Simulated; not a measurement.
Q: Species: Rn54+. Configuration: [Ar] 3d10 4s2 4p2 (the NIST ground configuration). All-electron calculation, non-relativistic Kohn-Sham, PBE, spin-polarised, spherical densities, point nucleus; open shells are filled with parallel spins first (spin-orbit coupling, left out, can overturn this in heavy ions); relativity is left out, which matters for an element this heavy. Program: a radial shooting solver on a logarithmic mesh with Libxc functionals. Some entries of the table are withheld. Estimate them.

orbital  occ.  eigenvalue (Ry)  <r^2> (bohr^2)
1s up       1        -6635.088       0.0004134
1s down     1        -6634.909       0.0004134
2s up       1        -1311.897        0.006358
2s down     1        -1311.803        0.006357
2p up       3        -1274.429        0.004675
2p down     3        -1274.273        0.004675
3s up       1        -473.2368         0.03720
3s down     1        -473.0545         0.03716
3p up       3              (1)         0.03390
3p down     3              (2)         0.03387
3d up       5        -424.2252             (3)
3d down     5        -424.0491             (4)
4s up       1        -238.3817          0.1359
4s down     1        -237.4199          0.1360
4p up       2        -230.5943             (5)
4p down     0        -229.6441             (6)

A: 
(1) 3p up eigenvalue (Ry): -455.8823
(2) 3p down eigenvalue (Ry): -455.6808
(3) 3d up <r^2> (bohr^2): 0.02561
(4) 3d down <r^2> (bohr^2): 0.02559
(5) 4p up <r^2> (bohr^2): 0.1326
(6) 4p down <r^2> (bohr^2): 0.1327

Timing: the run behind this needed 0.13 s of wall time on one thread (processor not recorded).
